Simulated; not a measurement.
Neutral copper, configuration [Ar] 3d10 4s1.

All-electron calculation, non-relativistic Kohn-Sham, MS2 meta-GGA, spin-polarised, spherical densities, point nucleus; open shells are filled with parallel spins first; meta-GGA in the generalised Kohn-Sham scheme. Program: a radial shooting solver on a logarithmic mesh with Libxc functionals.

Energy parts (eV):
total: -44635.814
kinetic: 44602.661
electron-nucleus: -106845.660
Hartree: 19429.731
exchange-correlation: -1822.546

Orbitals (lengths in bohr, moments of r in powers of bohr; r(max) is where P^2 peaks):
| orbital | occ. | eigenvalue (eV) | r(max) | <r^4> |
|---|---|---|---|---|
| 1s up | 1 | -8763.551 | 0.03488 | 0.00003579 |
| 1s down | 1 | -8763.527 | 0.03488 | 0.00003579 |
| 2s down | 1 | -1047.649 | 0.1992 | 0.007723 |
| 2s up | 1 | -1047.621 | 0.1992 | 0.007722 |
| 2p down | 3 | -914.9005 | 0.1598 | 0.005634 |
| 2p up | 3 | -914.8806 | 0.1598 | 0.005632 |
| 3s down | 1 | -114.2546 | 0.6220 | 0.5826 |
| 3s up | 1 | -114.1435 | 0.6218 | 0.5846 |
| 3p down | 3 | -72.6584 | 0.6248 | 0.7968 |
| 3p up | 3 | -72.5684 | 0.6248 | 0.8048 |
| 3d up | 5 | -5.1587 | 0.6049 | 10.08 |
| 3d down | 5 | -5.0147 | 0.6037 | 8.088 |
| 4s up | 1 | -4.8347 | 2.321 | 190.9 |
| 4s down | 0 | -3.6810 | 2.311 | 215.1 |
| 4p up | 0 | -0.8925 | 3.468 | 1769 |

The highest occupied level is 4s up at -4.835 eV. The density falls to 0.001 e/bohr^3 at r = 4.10 bohr.

Cost: the calculation behind this took 0.2 s (wall time) on one thread (processor not recorded).
